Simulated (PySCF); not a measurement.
Level of theory: core-valence-separated Tamm–Dancoff BHandHLYP/aug-pcX-1 (pcseg-1 on H, def2-SVPD on Si) in PySCF, non-relativistic, gas phase, PBE0-D3(BJ)/def2-SVP geometry. No empirical shift is added; at this level the pattern usually sits a few eV under experiment.

Main lines of an unknown, eV (oscillator strength): C K: 285.0 (0.019), 285.2 (0.010), 285.5 (0.047), 285.6 (0.046), 285.8 (0.027). Listed: the first five lines at most of each edge with a tenth or more of its strongest line's intensity; roots within 0.03 eV on the same or equivalent atoms are summed. Only the lowest roots were sought, and the top ones are left out.

Problem. Which candidate gives them?
A. `CC(C)[SiH]1CC1`
B. `C[C@H]1C[Si@@H](C)C1`
C. `C/C=C(/C)C[SiH3]`
D. `C=CCCC[SiH3]`

Solution. B. 

- `C[C@H]1C[Si@@H](C)C1`: C K: 285.0 (0.019), 285.2 (0.010), 285.5 (0.047), 285.6 (0.046), 285.8 (0.027). First C line listed at 285.0 eV, hole on the sp3 carbon bound to silicon.
- `C/C=C(/C)C[SiH3]`: C K: 283.0 (0.058), 283.2 (0.064), 285.4 (0.008), 285.4 (0.009), 285.4 (0.007). First C line listed at 283.0 eV, hole on the alkene CH carbon (1s→π*).
- `CC(C)[SiH]1CC1`: C K: 285.0 (0.046), 285.4 (0.016), 285.5 (0.039), 285.6 (0.017), 285.7 (0.042). First C line listed at 285.0 eV, hole on the sp3 carbon bound to silicon.
- `C=CCCC[SiH3]`: C K: 282.6 (0.055), 282.7 (0.067), 285.3 (0.011), 285.6 (0.010), 285.6 (0.009). First C line listed at 282.6 eV, hole on the terminal =CH2 carbon (1s→π*).

One conformer each; other structures than these candidates weren't tested.

Time and hardware: 4 timed runs behind this (inputs of 18 atoms) took 23 to 36 s of wall time each, on one thread of Arm Neoverse V1 or Intel Xeon Platinum 8488C. The hosts were shared, so the times are rough.
